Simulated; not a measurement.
Calculated with an electronic-structure code (gas phase, PBE0-D4/def2-TZVP geometries, no zero-point term in ΔE). CCSD(T)/CBS adds triple-zeta CCSD(T) − MP2 to the extrapolated MP2 energy (def2 sets, frozen cores). DFT in def2-TZVPP. B3LYP here is the variant with VWN-RPA as its local correlation; programs differ in this. For Br outer-core shells are correlated without core-valence functions, which leaves a few kJ/mol of doubt a bond. Scalar relativity is left out up to krypton. Each species was taken in one conformer, which may not be the lowest.

Consider the redistribution: `C[N]([SiH3])[ZnH]` + `COB(N)Br` → `NB(Br)O[SiH3]` + `C[N](C)[ZnH]`.

(1) Is it downhill or uphill in electronic energy at CCSD(T)/CBS, and by how much? (Estimate.)

(2) What do these levels give: PBE-D4, r2SCAN-D4, PBE0-D4, B3LYP-D4, ωB97M-V, B2PLYP, PBE, r2SCAN, PBE0, MP2/def2-TZVPP, CCSD/def2-TZVPP, MP2/CBS(def2)? (Best estimate.)

Largest T1 diagnostic among the species: 0.015.

## Answers

(1) The calculation gave: Downhill: ΔE = -52.6 kJ/mol.

(2) Computed: PBE-D4 -49.7, r2SCAN-D4 -52.8, PBE0-D4 -50.2, B3LYP-D4 -52.8, ωB97M-V -51.4, B2PLYP -54.1, PBE -50.3, r2SCAN -52.9, PBE0 -50.7, MP2/def2-TZVPP -54.9, CCSD/def2-TZVPP -52.7, MP2/CBS(def2) -55.6 kJ/mol.

Wall times of runs on species here: CCSD(T)/def2-TZVPP single point (2 runs), 3 s to 4.7 min each. They ran on 2 to 4 threads of AMD EPYC 7R13 or Arm Neoverse V1, plus one NVIDIA H100 GPU for one of the runs. Shared hosts and GPUs; development build.
